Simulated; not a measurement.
Relaxation of the cluster TaC8⁺ with RKS PBE-D4/def2-SVP.

```sh
$ dft run in.yaml --threads 4 --pin off --events-out ev --progress --plain --max-ram 4787MiB
```

```yaml
crystal:
  periodic: [false, false, false]
  atoms:
    - {symbol: Ta, position_ang: [-0.448710, 3.549600, 0.255980]}
    - {symbol: C, position_ang: [0.908140, -2.629440, -0.239740]}
    - {symbol: C, position_ang: [-1.223270, -0.940090, 0.040560]}
    - {symbol: C, position_ang: [1.149600, -1.236380, -0.167730]}
    - {symbol: C, position_ang: [-0.724850, 1.496410, 0.148580]}
    - {symbol: C, position_ang: [1.290240, 0.080510, -0.093340]}
    - {symbol: C, position_ang: [0.669170, 1.194750, 0.023230]}
    - {symbol: C, position_ang: [-0.208290, -1.815460, -0.097610]}
    - {symbol: C, position_ang: [-1.412020, 0.300110, 0.130080]}
basis:
  gaussian: {orbitals: def2-SVP}
total_charge: 1
hamiltonian: {xc: pbe, dispersion: d4}
scf: {lower_state_search: "off"}
output: {orbitals: {seedname: orbitals}}
relax: {f_tol: 0.02, max_steps: 100}
```

Hardware: 4 threads of Arm Neoverse V1 on a shared host. Wall time 24 s.

Positions (Å) and forces (eV/Å) at steps 1, 2, 3, 4, 5, 6, 7, 8, 9, 10, 11 of 11:

```xyz
9
step=1 energy=-9811.0709 eV
Ta   -0.449    3.550    0.256    0.636   -3.991   -0.301
C     0.908   -2.629   -0.240   -0.277    0.262    0.039
C    -1.223   -0.940    0.041   -1.160   -0.199    0.072
C     1.150   -1.236   -0.168    0.182   -0.387   -0.038
C    -0.725    1.496    0.149   -0.433    3.435    0.258
C     1.290    0.081   -0.093    1.469   -0.296   -0.136
C     0.669    1.195    0.023   -0.194    2.323    0.157
C    -0.208   -1.815   -0.098    0.773   -0.614   -0.094
C    -1.412    0.300    0.130   -0.996   -0.532    0.043
9
step=2 energy=-9811.8879 eV
Ta   -0.362    3.376    0.238    1.341   -1.331   -0.188
C     0.917   -2.601   -0.238   -0.219    0.287    0.037
C    -1.251   -0.944    0.042   -0.693    0.127    0.056
C     1.156   -1.206   -0.166   -0.148    0.194    0.025
C    -0.760    1.512    0.153   -1.343   -0.090    0.104
C     1.302    0.122   -0.092    0.710   -0.138   -0.068
C     0.655    1.245    0.027    0.268    1.863    0.095
C    -0.205   -1.802   -0.097    0.629   -0.176   -0.057
C    -1.453    0.299    0.133   -0.545   -0.737   -0.002
9
step=3 energy=-9812.4131 eV
Ta   -0.212    3.258    0.219    1.020    0.150   -0.070
C     0.933   -2.561   -0.236   -0.026    0.181    0.015
C    -1.285   -0.971    0.042   -0.249   -0.385   -0.008
C     1.157   -1.161   -0.164   -0.389    0.617    0.070
C    -0.825    1.486    0.157   -1.297   -1.091    0.035
C     1.309    0.175   -0.090    0.248   -0.312   -0.042
C     0.633    1.304    0.032    0.406    0.579    0.004
C    -0.197   -1.791   -0.097    0.425    0.094   -0.026
C    -1.513    0.261    0.135   -0.139    0.167    0.023
9
step=4 energy=-9812.3618 eV rejected
Ta   -0.148    3.185    0.212    0.059   -1.040   -0.071
C     0.947   -2.517   -0.229    0.111    0.178   -0.004
C    -1.387   -1.036    0.044    0.884    0.275   -0.058
C     1.081   -1.119   -0.156    1.720    0.639   -0.089
C    -0.925    1.428    0.163    0.782    1.561    0.037
C     1.408    0.220   -0.099   -0.120   -0.776   -0.042
C     0.746    1.326    0.024   -1.011    0.874    0.134
C    -0.181   -1.715   -0.094   -2.124   -0.729    0.130
C    -1.541    0.227    0.135   -0.300   -0.982   -0.037
9
step=5 energy=-9812.5234 eV
Ta   -0.158    3.234    0.214    0.441   -0.083   -0.039
C     0.942   -2.545   -0.236   -0.025    0.251    0.019
C    -1.302   -0.993    0.042   -0.417    0.327    0.050
C     1.143   -1.139   -0.161   -0.177   -0.112    0.007
C    -0.866    1.471    0.160   -0.187   -0.145    0.006
C     1.321    0.183   -0.091   -0.044    0.773    0.049
C     0.639    1.321    0.033    0.178   -0.295   -0.032
C    -0.192   -1.780   -0.096    0.298   -0.178   -0.033
C    -1.527    0.248    0.136   -0.068   -0.538   -0.027
9
step=6 energy=-9812.5180 eV rejected
Ta   -0.086    3.194    0.206   -0.370    0.213    0.043
C     0.957   -2.509   -0.234    0.101   -0.022   -0.009
C    -1.336   -1.013    0.043    0.327   -0.974   -0.088
C     1.128   -1.107   -0.158   -0.160    0.010    0.014
C    -0.885    1.450    0.160   -0.016    0.177    0.011
C     1.321    0.222   -0.089    0.865   -1.492   -0.162
C     0.640    1.318    0.032   -0.697    0.709    0.099
C    -0.191   -1.772   -0.096   -0.050    0.208    0.018
C    -1.547    0.217    0.135    0.001    1.170    0.074
9
step=7 energy=-9812.5502 eV
Ta   -0.119    3.220    0.211    0.065   -0.170   -0.016
C     0.962   -2.519   -0.235   -0.316   -0.082    0.020
C    -1.321   -1.007    0.043   -0.124    0.063    0.011
C     1.124   -1.124   -0.159    0.055    0.144    0.006
C    -0.875    1.463    0.160   -0.110    0.076    0.015
C     1.330    0.197   -0.091    0.046    0.243    0.009
C     0.632    1.315    0.033    0.087   -0.049   -0.009
C    -0.197   -1.782   -0.096    0.319   -0.098   -0.030
C    -1.535    0.236    0.135   -0.022   -0.127   -0.006
9
step=8 energy=-9812.5228 eV rejected
Ta   -0.093    3.185    0.208   -0.074    0.265    0.022
C     0.942   -2.503   -0.230    0.538    0.107   -0.034
C    -1.341   -1.013    0.042    0.259   -0.484   -0.049
C     1.125   -1.090   -0.157    0.097   -1.030   -0.073
C    -0.892    1.451    0.161    0.162   -0.059   -0.018
C     1.376    0.217   -0.096   -0.115   -0.113    0.004
C     0.622    1.291    0.031   -0.178    0.636    0.054
C    -0.186   -1.762   -0.095   -0.720    0.364    0.075
C    -1.552    0.224    0.136    0.030    0.313    0.018
9
step=9 energy=-9812.5555 eV
Ta   -0.111    3.209    0.208   -0.022    0.006    0.004
C     0.951   -2.518   -0.235    0.023    0.030    0.000
C    -1.332   -1.013    0.043    0.035    0.036   -0.003
C     1.132   -1.118   -0.159   -0.058   -0.025    0.005
C    -0.884    1.460    0.161    0.031   -0.009   -0.005
C     1.344    0.205   -0.091   -0.050    0.043    0.005
C     0.635    1.316    0.034   -0.013   -0.117   -0.008
C    -0.192   -1.772   -0.096   -0.008    0.042    0.005
C    -1.541    0.230    0.136    0.062   -0.007   -0.003
9
step=10 energy=-9812.5556 eV
Ta   -0.113    3.211    0.211    0.035   -0.046   -0.006
C     0.953   -2.519   -0.233   -0.007    0.022    0.002
C    -1.330   -1.011    0.042    0.033   -0.041   -0.007
C     1.129   -1.119   -0.159    0.043    0.003   -0.003
C    -0.883    1.463    0.161   -0.039   -0.082   -0.004
C     1.344    0.205   -0.093   -0.014   -0.066   -0.003
C     0.630    1.309    0.032   -0.016    0.148    0.011
C    -0.191   -1.771   -0.095   -0.046   -0.010    0.002
C    -1.538    0.232    0.135    0.012    0.073    0.007
9
step=11 energy=-9812.5560 eV
Ta   -0.112    3.209    0.209    0.000    0.010    0.001
C     0.952   -2.518   -0.234    0.004    0.001    0.000
C    -1.330   -1.011    0.042   -0.011    0.006    0.000
C     1.129   -1.118   -0.159    0.009    0.001   -0.001
C    -0.883    1.461    0.161   -0.004    0.002    0.000
C     1.342    0.205   -0.092   -0.005   -0.001    0.000
C     0.632    1.313    0.033    0.006   -0.007   -0.001
C    -0.192   -1.772   -0.096   -0.001   -0.008    0.000
C    -1.538    0.231    0.136    0.001   -0.004    0.001
```

In the def2 sets Ta takes a core potential; there is no spin–orbit coupling. The restricted singlet is unstable towards broken spin symmetry in Hartree–Fock (as tested in another run); at PBE-D4/def2-SVP this wasn't settled. An occupied level lies above an empty one. Another isomer (singlet) lies 1.40 eV lower at PBE0-D4/def2-TZVP; other spin states weren't run for this one.
